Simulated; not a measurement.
One composition, many first guesses: [CH5O]+, drawn as C[OH2+]. Multiplicity 1 throughout.

Start A:

```xyz
7

C     -0.5453     0.0638     0.2150
O      0.8846    -0.1617     0.0025
H     -1.0861    -0.6434    -0.4109
H     -0.7744     1.0751    -0.1173
H     -0.8269    -0.0625     1.2598
H      1.3195     0.6481    -0.3437
H      1.0283    -0.9193    -0.6055
```
Charge +1, spin multiplicity 1.

Level of theory: PBE-D3(BJ)/def2-TZVP, restricted as run.

|  | start | first stationary point | final structure | point group; torsions H3-C1-O2-H6 (°) | ΔE (kcal/mol) |
|---|---|---|---|---|---|
| A | torsions set: H3-C1-O2-H6 = 120 deg | minimum | same bonds | Cs; 63 | 0.0 |
| B | reference geometry (rough xTB geometry) | minimum | same bonds | Cs; -59 | 0.0 |
| C | torsions set: H3-C1-O2-H6 = 0 deg | minimum | same bonds | Cs; -59 | 0.0 |
| D | torsions set: H3-C1-O2-H6 = 180 deg | minimum | same bonds | Cs; -176 | 0.0 |
| E | torsions set: H3-C1-O2-H6 = 90 deg | minimum | same bonds | Cs; 63 | 0.0 |
| F | flat 2D drawing taken as the geometry | first-order saddle (Cs; mode on H; against the end: another conformation, H–C–O–H torsions 4/116/124° against 58/59/63/176°) | same bonds | Cs; -176 | 0.0 |
| G | torsions set: H3-C1-O2-H6 = -60 deg | minimum | same bonds | Cs; -59 | 0.0 |
| H | torsions set: H3-C1-O2-H6 = 60 deg | minimum | same bonds | Cs; 63 | 0.0 |

A symmetric start tends to keep its symmetry and may stop on a saddle point; such points were followed down their imaginary modes. ΔE is the electronic energy of the final structure above the lowest one found. Bonds are judged by distance (1.2 times the sum of covalent radii, 1.32 for bridging hydrogen, 1.5 where pieces are held stiffly; atoms across a flat four-ring of two O, N, S or halogen bridges, and doubly bridged s-block atoms, are not joined). These are local relaxations, not a global search.
